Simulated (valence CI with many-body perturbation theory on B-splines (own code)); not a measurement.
At LXXVIII: electric-dipole lines

Method: valence CI with perturbative core correlation (CI+MBPT): six valence electrons over a frozen Dirac-Fock core [He], radial functions for each j: 9 s, 9 p, 8 d, 6 f, 3 g, 1 h, with the one-electron correlation potential Σ1, the two-electron term Σ2, the three-electron term Σ3, Breit, model QED; selected CI, second order for the rest, scaled by the run's own slope (own B-spline code, finite nucleus).

No measured spectrum was set against this ion. As an estimate, large intervals hold to a few tenths of a per cent, small ones and those within an open d or f shell to about a per cent. Among the levels kept, up to 1900 cm⁻¹ of a level comes from second order outside the variational space, and about a tenth of that is noise between levels of different J, which matters for small intervals.

Lines 151 to 200 of 227 in falling wavelength, among levels below 14878 eV, chosen from the strongest by gf and those to the six lowest levels. Wavelengths and rates use the calculated energies. Electric multipoles are in the length gauge with retardation, E1 and E2 with the static RPA response of the core. Weak lines are less certain than strong ones. Lines between different terms over intervals too small for the method are left out, as are lines whose strength nearly cancels. The highest levels of a list are the least certain.

Levels are named by their leading jj configuration (3d3/2^4 stands for four electrons in 3d with j = 3/2), which in mixed levels can hold well under half, so a name can repeat and another be missing. Letters in brackets count levels of one name in rising energy.

```tsv
λ vac (Å)	Upper	Lower	A (s⁻¹)	S (a.u.) with core polarisation	S without
1.351	(2s^2 2p1/2^2 2p3/2 3p3/2) J=2	(2s 2p1/2^2 2p3/2^3) J=2	6.60e+10	4.02e-07	4.01e-07
1.268	(2s^2 2p1/2^2 2p3/2 3d3/2) J=2	(2s^2 2p1/2 2p3/2^3) J=2	1.95e+10	9.83e-08	9.84e-08
1.267	(2s^2 2p1/2^2 2p3/2 3d3/2) J=3	(2s^2 2p1/2 2p3/2^3) J=2	3.81e+09	2.67e-08	2.68e-08
1.266	(2s^2 2p1/2^2 2p3/2 3d3/2) J=1	(2s^2 2p1/2 2p3/2^3) J=2	5.00e+10	1.50e-07	1.51e-07
1.266	(2s^2 2p1/2^2 2p3/2 3d3/2) J=2	(2s^2 2p1/2 2p3/2^3) J=1	7.51e+10	3.76e-07	3.76e-07
1.264	(2s^2 2p1/2^2 2p3/2 3d3/2) J=1	(2s^2 2p1/2 2p3/2^3) J=1	1.74e+09	5.21e-09	5.22e-09
1.263	(2s^2 2p1/2^2 2p3/2 3d3/2) J=0	(2s^2 2p1/2 2p3/2^3) J=1	3.51e+10	3.49e-08	3.50e-08
1.243	(2s^2 2p1/2^2 2p3/2 3d5/2) J=2	(2s^2 2p1/2 2p3/2^3) J=2	4.03e+09	1.91e-08	1.92e-08
1.241	(2s^2 2p1/2^2 2p3/2 3d5/2) J=3	(2s^2 2p1/2 2p3/2^3) J=2	5.02e+09	3.31e-08	3.31e-08
1.241	(2s^2 2p1/2^2 2p3/2 3d5/2) J=2	(2s^2 2p1/2 2p3/2^3) J=1	7.72e+08	3.64e-09	3.62e-09
1.239	(2s^2 2p1/2^2 2p3/2 3d5/2) J=1	(2s^2 2p1/2 2p3/2^3) J=2	4.60e+09	1.29e-08	1.30e-08
1.236	(2s^2 2p1/2^2 2p3/2 3d5/2) J=1	(2s^2 2p1/2 2p3/2^3) J=1	1.14e+10	3.20e-08	3.20e-08
1.134	(2s^2 2p1/2 2p3/2^2 3p1/2) J=1 [a]	(2s 2p1/2^2 2p3/2^3) J=1	1.95e+11	4.21e-07	4.20e-07
1.133	(2s^2 2p1/2 2p3/2^2 3p1/2) J=2 [a]	(2s 2p1/2^2 2p3/2^3) J=1	8.45e+09	3.04e-08	3.04e-08
1.126	(2s^2 2p1/2 2p3/2^2 3p1/2) J=2 [b]	(2s 2p1/2^2 2p3/2^3) J=1	9.72e+11	3.42e-06	3.42e-06
1.125	(2s^2 2p1/2 2p3/2^2 3p1/2) J=1 [b]	(2s 2p1/2^2 2p3/2^3) J=1	9.25e+10	1.95e-07	1.95e-07
1.124	(2s^2 2p1/2 2p3/2^2 3p1/2) J=1 [a]	(2s 2p1/2^2 2p3/2^3) J=2	5.23e+09	1.10e-08	1.10e-08
1.123	(2s^2 2p1/2 2p3/2^2 3p1/2) J=2 [a]	(2s 2p1/2^2 2p3/2^3) J=2	8.98e+10	3.14e-07	3.13e-07
1.121	(2s^2 2p1/2 2p3/2^2 3p1/2) J=3	(2s 2p1/2^2 2p3/2^3) J=2	1.36e+11	6.61e-07	6.60e-07
1.119	(2s^2 2p1/2 2p3/2^2 3p1/2) J=0	(2s 2p1/2^2 2p3/2^3) J=1	1.76e+12	1.21e-06	1.21e-06
1.116	(2s^2 2p1/2 2p3/2^2 3p1/2) J=2 [b]	(2s 2p1/2^2 2p3/2^3) J=2	1.63e+12	5.58e-06	5.58e-06
1.114	(2s^2 2p1/2 2p3/2^2 3p1/2) J=1 [b]	(2s 2p1/2^2 2p3/2^3) J=2	8.35e+10	1.71e-07	1.71e-07
1.101	(2s 2p1/2^2 2p3/2^2 3s) J=2 [a]	(2s 2p1/2^2 2p3/2^3) J=1	4.56e+13	1.50e-04	1.50e-04
1.095	(2s 2p1/2^2 2p3/2^2 3s) J=3	(2s 2p1/2^2 2p3/2^3) J=2	7.75e+13	3.51e-04	3.51e-04
1.093	(2s^2 2p1/2^2 2p3/2 3s) J=1	(2s^2 2p1/2^2 2p3/2^2) J=0	1.56e+14	3.02e-04	3.02e-04
1.092	(2s 2p1/2^2 2p3/2^2 3s) J=1 [a]	(2s 2p1/2^2 2p3/2^3) J=1	4.50e+13	8.67e-05	8.66e-05
1.091	(2s 2p1/2^2 2p3/2^2 3s) J=2 [a]	(2s 2p1/2^2 2p3/2^3) J=2	4.18e+14	1.34e-03	1.34e-03
1.091	(2s 2p1/2^2 2p3/2^2 3s) J=1 [b]	(2s 2p1/2^2 2p3/2^3) J=1	3.87e+14	7.43e-04	7.43e-04
1.090	(2s 2p1/2^2 2p3/2^2 3s) J=2 [b]	(2s 2p1/2^2 2p3/2^3) J=1	6.84e+13	2.18e-04	2.18e-04
1.090	(2s^2 2p1/2 2p3/2^2 3s) J=2 [a]	(2s^2 2p1/2 2p3/2^3) J=2	1.90e+13	6.08e-05	6.07e-05
1.088	(2s^2 2p1/2 2p3/2^2 3s) J=1 [a]	(2s^2 2p1/2 2p3/2^3) J=2	7.94e+13	1.52e-04	1.52e-04
1.088	(2s^2 2p1/2 2p3/2^2 3s) J=2 [a]	(2s^2 2p1/2 2p3/2^3) J=1	6.33e+13	2.01e-04	2.01e-04
1.088	(2s^2 2p1/2 2p3/2^2 3s) J=3	(2s^2 2p1/2 2p3/2^3) J=2	7.90e+13	3.51e-04	3.51e-04
1.087	(2s 2p1/2^2 2p3/2^2 3s) J=0	(2s 2p1/2^2 2p3/2^3) J=1	2.27e+14	1.44e-04	1.44e-04
1.087	(2s^2 2p1/2 2p3/2^2 3s) J=1 [a]	(2s^2 2p1/2 2p3/2^3) J=1	3.95e+14	7.50e-04	7.49e-04
1.087	(2s^2 2p1/2^2 2p3/2 3s) J=2	(2s^2 2p1/2^2 2p3/2^2) J=2	2.33e+14	7.37e-04	7.36e-04
1.086	(2s^2 2p1/2 2p3/2^2 3s) J=2 [b]	(2s^2 2p1/2 2p3/2^3) J=2	4.17e+14	1.32e-03	1.32e-03
1.086	(2s^2 2p1/2^2 2p3/2 3s) J=1	(2s^2 2p1/2^2 2p3/2^2) J=2	3.86e+14	7.31e-04	7.30e-04
1.085	(2s^2 2p1/2 2p3/2^2 3s) J=2 [b]	(2s^2 2p1/2 2p3/2^3) J=1	5.69e+13	1.79e-04	1.79e-04
1.082	(2s 2p1/2^2 2p3/2^2 3s) J=1 [a]	(2s 2p1/2^2 2p3/2^3) J=2	1.92e+14	3.59e-04	3.59e-04
1.081	(2s 2p1/2^2 2p3/2^2 3s) J=1 [b]	(2s 2p1/2^2 2p3/2^3) J=2	9.37e+13	1.75e-04	1.75e-04
1.081	(2s^2 2p1/2 2p3/2^2 3s) J=1 [b]	(2s^2 2p1/2 2p3/2^3) J=2	1.97e+14	3.67e-04	3.67e-04
1.080	(2s 2p1/2^2 2p3/2^2 3s) J=2 [b]	(2s 2p1/2^2 2p3/2^3) J=2	1.27e+13	3.96e-05	3.96e-05
1.079	(2s^2 2p1/2 2p3/2^2 3s) J=0	(2s^2 2p1/2 2p3/2^3) J=1	2.39e+14	1.48e-04	1.48e-04
1.079	(2s^2 2p1/2 2p3/2^2 3s) J=1 [b]	(2s^2 2p1/2 2p3/2^3) J=1	3.91e+13	7.27e-05	7.27e-05
1.035	(2s 2p1/2^2 2p3/2^2 3p1/2) J=2 [a]	(2s^2 2p1/2 2p3/2^3) J=2	1.45e+11	3.97e-07	3.96e-07
1.035	(2s 2p1/2^2 2p3/2^2 3p1/2) J=3	(2s^2 2p1/2 2p3/2^3) J=2	5.52e+10	2.11e-07	2.11e-07
1.033	(2s 2p1/2^2 2p3/2^2 3p1/2) J=2 [a]	(2s^2 2p1/2 2p3/2^3) J=1	3.93e+11	1.07e-06	1.07e-06
1.024	(2s 2p1/2^2 2p3/2^2 3p1/2) J=1 [a]	(2s^2 2p1/2 2p3/2^3) J=2	1.05e+11	1.66e-07	1.66e-07
1.024	(2s 2p1/2^2 2p3/2^2 3p1/2) J=1 [b]	(2s^2 2p1/2 2p3/2^3) J=2	1.41e+11	2.24e-07	2.24e-07
```

Cost: the calculation behind this took 5.1 min on one thread of Intel Xeon at 2.3 GHz. The host was shared, so the time is rough.
